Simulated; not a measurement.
Values are calculated unless marked as measured or tabulated.
All-electron atom: Rn III in [Xe] 4f14 5d8 6s2 6p4 7s2 (not the ground configuration).

Code: a radial shooting solver on a logarithmic mesh with Libxc functionals. Model: scalar-relativistic Kohn-Sham, B86b exchange with PBE correlation, spin-polarised, spherical densities, finite nucleus; open shells are filled with parallel spins first (spin-orbit coupling, left out, can overturn this in heavy ions); Fermi nuclear charge, rms radius 5.6915 fm.

Energy parts (eV):
part                       energy
total                  -640645.45
kinetic                 734134.37
electron-nucleus      -1603439.72
Hartree                 240065.84
exchange-correlation    -11405.93

Orbitals (lengths in bohr, moments of r in powers of bohr; <r^-3> diverges for s and p1/2; r(max) is where P^2 peaks):
[
 {"orbital": "1s up", "occ.": "1", "eigenvalue (eV)": "-98603.73", "<r^2>": "0.0003153", "<r^-3>": "-", "r(max)": "0.009127", "<1/r>": "109.2"},
 {"orbital": "1s down", "occ.": "1", "eigenvalue (eV)": "-98603.65", "<r^2>": "0.0003153", "<r^-3>": "-", "r(max)": "0.009127", "<1/r>": "109.2"},
 {"orbital": "2s up", "occ.": "1", "eigenvalue (eV)": "-17994.04", "<r^2>": "0.004752", "<r^-3>": "-", "r(max)": "0.05342", "<1/r>": "25.70"},
 {"orbital": "2s down", "occ.": "1", "eigenvalue (eV)": "-17993.70", "<r^2>": "0.004752", "<r^-3>": "-", "r(max)": "0.05342", "<1/r>": "25.70"},
 {"orbital": "2p up", "occ.": "3", "eigenvalue (eV)": "-15271.51", "<r^2>": "0.004118", "<r^-3>": "35850", "r(max)": "0.04490", "<1/r>": "22.18"},
 {"orbital": "2p down", "occ.": "3", "eigenvalue (eV)": "-15271.20", "<r^2>": "0.004118", "<r^-3>": "35850", "r(max)": "0.04490", "<1/r>": "22.18"},
 {"orbital": "3s up", "occ.": "1", "eigenvalue (eV)": "-4446.497", "<r^2>": "0.03047", "<r^-3>": "-", "r(max)": "0.1508", "<1/r>": "9.516"},
 {"orbital": "3s down", "occ.": "1", "eigenvalue (eV)": "-4446.328", "<r^2>": "0.03047", "<r^-3>": "-", "r(max)": "0.1508", "<1/r>": "9.516"},
 {"orbital": "3p up", "occ.": "3", "eigenvalue (eV)": "-3676.216", "<r^2>": "0.03195", "<r^-3>": "8471", "r(max)": "0.1519", "<1/r>": "8.506"},
 {"orbital": "3p down", "occ.": "3", "eigenvalue (eV)": "-3676.029", "<r^2>": "0.03195", "<r^-3>": "8471", "r(max)": "0.1519", "<1/r>": "8.507"},
 {"orbital": "3d up", "occ.": "5", "eigenvalue (eV)": "-2936.586", "<r^2>": "0.02651", "<r^-3>": "995.4", "r(max)": "0.1239", "<1/r>": "7.950"},
 {"orbital": "3d down", "occ.": "5", "eigenvalue (eV)": "-2936.308", "<r^2>": "0.02651", "<r^-3>": "995.3", "r(max)": "0.1239", "<1/r>": "7.950"},
 {"orbital": "4s up", "occ.": "1", "eigenvalue (eV)": "-1093.261", "<r^2>": "0.1434", "<r^-3>": "-", "r(max)": "0.3374", "<1/r>": "4.124"},
 {"orbital": "4s down", "occ.": "1", "eigenvalue (eV)": "-1092.898", "<r^2>": "0.1435", "<r^-3>": "-", "r(max)": "0.3375", "<1/r>": "4.123"},
 {"orbital": "4p up", "occ.": "3", "eigenvalue (eV)": "-840.8678", "<r^2>": "0.1653", "<r^-3>": "2142", "r(max)": "0.3576", "<1/r>": "3.681"},
 {"orbital": "4p down", "occ.": "3", "eigenvalue (eV)": "-840.5233", "<r^2>": "0.1653", "<r^-3>": "2142", "r(max)": "0.3576", "<1/r>": "3.681"},
 {"orbital": "4d up", "occ.": "5", "eigenvalue (eV)": "-563.0878", "<r^2>": "0.1830", "<r^-3>": "225.6", "r(max)": "0.3620", "<1/r>": "3.319"},
 {"orbital": "4d down", "occ.": "5", "eigenvalue (eV)": "-562.6884", "<r^2>": "0.1829", "<r^-3>": "225.7", "r(max)": "0.3621", "<1/r>": "3.319"},
 {"orbital": "4f up", "occ.": "7", "eigenvalue (eV)": "-260.3295", "<r^2>": "0.1956", "<r^-3>": "48.07", "r(max)": "0.3206", "<1/r>": "2.954"},
 {"orbital": "4f down", "occ.": "7", "eigenvalue (eV)": "-259.8650", "<r^2>": "0.1951", "<r^-3>": "48.13", "r(max)": "0.3206", "<1/r>": "2.955"},
 {"orbital": "5s up", "occ.": "1", "eigenvalue (eV)": "-243.8686", "<r^2>": "0.6536", "<r^-3>": "-", "r(max)": "0.7185", "<1/r>": "1.800"},
 {"orbital": "5s down", "occ.": "1", "eigenvalue (eV)": "-242.0842", "<r^2>": "0.6519", "<r^-3>": "-", "r(max)": "0.7176", "<1/r>": "1.804"},
 {"orbital": "5p up", "occ.": "3", "eigenvalue (eV)": "-169.3433", "<r^2>": "0.8319", "<r^-3>": "456.9", "r(max)": "0.7973", "<1/r>": "1.561"},
 {"orbital": "5p down", "occ.": "3", "eigenvalue (eV)": "-167.3282", "<r^2>": "0.8300", "<r^-3>": "459.2", "r(max)": "0.7963", "<1/r>": "1.564"},
 {"orbital": "5d up", "occ.": "5", "eigenvalue (eV)": "-85.7389", "<r^2>": "1.226", "<r^-3>": "37.25", "r(max)": "0.9215", "<1/r>": "1.264"},
 {"orbital": "5d down", "occ.": "3", "eigenvalue (eV)": "-83.5611", "<r^2>": "1.224", "<r^-3>": "37.39", "r(max)": "0.9206", "<1/r>": "1.265"},
 {"orbital": "6s up", "occ.": "1", "eigenvalue (eV)": "-53.1000", "<r^2>": "3.188", "<r^-3>": "-", "r(max)": "1.564", "<1/r>": "0.7718"},
 {"orbital": "6s down", "occ.": "1", "eigenvalue (eV)": "-50.9705", "<r^2>": "3.214", "<r^-3>": "-", "r(max)": "1.562", "<1/r>": "0.7698"},
 {"orbital": "6p up", "occ.": "3", "eigenvalue (eV)": "-34.7469", "<r^2>": "4.589", "<r^-3>": "79.43", "r(max)": "1.842", "<1/r>": "0.6350"},
 {"orbital": "6p down", "occ.": "1", "eigenvalue (eV)": "-32.8206", "<r^2>": "4.728", "<r^-3>": "77.21", "r(max)": "1.849", "<1/r>": "0.6268"},
 {"orbital": "7s up", "occ.": "1", "eigenvalue (eV)": "-15.5259", "<r^2>": "15.31", "<r^-3>": "-", "r(max)": "3.485", "<1/r>": "0.3420"},
 {"orbital": "7s down", "occ.": "1", "eigenvalue (eV)": "-15.1164", "<r^2>": "15.93", "<r^-3>": "-", "r(max)": "3.556", "<1/r>": "0.3334"}
]

The highest occupied level is 7s down at -15.116 eV. Spin moment in Bohr magnetons: 4. The spin density at the nucleus is -6.93 e/bohr^3 (1s -2.06, 2s -3.84, 3s 0.88, 4s 5.14, 5s -19.82, 6s 2.91, 7s 9.88). Summed over all electrons, <r^2> = 78.63 bohr^2, which gives a Langevin (diamagnetic) susceptibility term of -62.3 x 10^-6 cm^3/mol. The electron density at the nucleus is 4.096e+06 e/bohr^3 (large components only).

Time and hardware: the calculation behind this took 0.34 s of wall time on one thread (processor not recorded).
